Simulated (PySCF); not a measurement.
This PySCF input asks for the NMR shieldings of SMILES [CH3][Ge@@H]1[S]C=C[C@@H]1CF, C5H9FGeS; the geometry comes from GFN2-xTB.

```python
import basis_set_exchange as bse
import numpy as np
from pyscf import gto, dft
from pyscf.prop import nmr

atoms = """
C     2.291692   -0.737037    0.735392
Ge    1.144355    0.551095   -0.242939
S     0.419190    2.225996    1.035037
C    -1.258997    1.943995    0.594548
C    -1.658164    0.987817   -0.230771
C    -0.710200    0.015251   -0.860963
C    -1.032721   -1.405363   -0.433111
F    -0.657370   -1.569646    0.883478
H     1.758646   -1.143165    1.588903
H     3.181504   -0.222425    1.086764
H     2.594176   -1.551149    0.084583
H     1.922690    1.123422   -1.430728
H    -1.935553    2.632482    1.071854
H    -2.710936    0.863175   -0.443894
H    -0.788214    0.067957   -1.950301
H    -0.463311   -2.140806   -1.010483
H    -2.103785   -1.629567   -0.487279
"""
names = dict.fromkeys(["C", "Ge", "S", "F", "H"], "pcSseg-1")
basis = {el: gto.basis.parse(bse.get_basis(n, elements=[el], fmt="nwchem")) for el, n in names.items()}
mol = gto.M(atom=atoms, basis=basis, charge=0, verbose=0)
mf = dft.RKS(mol, xc="PBE0")
mf.grids.level = 2
mf.grids.alignment = dft.numint.BLKSIZE   # the property module wants whole blocks of grid points
mf.conv_tol = 1e-9
mf.kernel()

calc = nmr.RKS(mf)   # GIAO
C = mf.mo_coeff
Co = C[:, mf.mo_occ > 0]
resp = mf.gen_response(singlet=True, hermi=2)
def vind(x):   # induced exchange potential for any number of trial vectors
    d = np.einsum("pi,xij,qj->xpq", C, 2 * x.reshape(-1, C.shape[1], Co.shape[1]), Co, optimize=True)
    return np.einsum("xpq,pi,qj->xij", resp(d - d.transpose(0, 2, 1)), C, Co, optimize=True).ravel()
mo1, _ = nmr.rhf.solve_mo1(calc, with_cphf=vind)
sigma = calc.kernel(mo1)
for i, s in enumerate(sigma):   # ppm
    print("%2d %-2s %9.2f" % (i, mol.atom_pure_symbol(i), np.trace(s) / 3))
```

**Question.** What are the results?

**Answer.** 
```
 0 C     183.32
 1 Ge   1308.06
 2 S     580.23
 3 C      48.39
 4 C      55.14
 5 C     138.20
 6 C      98.54
 7 F     401.49
 8 H      30.62
 9 H      30.91
10 H      31.00
11 H      26.00
12 H      25.53
13 H      25.78
14 H      28.99
15 H      26.89
16 H      26.86
```

These numbers come from an equivalent density-fitted implementation of the same equations, which agrees with the script to about 0.01 ppm for H and up to a few tenths of a ppm for heavy atoms, so last digits may differ.

Relativistic effects, spin–orbit coupling among them, are left out; they matter for Ge and for the light atoms bonded to it.

Size and cost of the density-fitted run: 212 basis functions, 48 s wall time on 1 thread of an Arm Neoverse V1, shared host; peak memory 1.1 GiB.
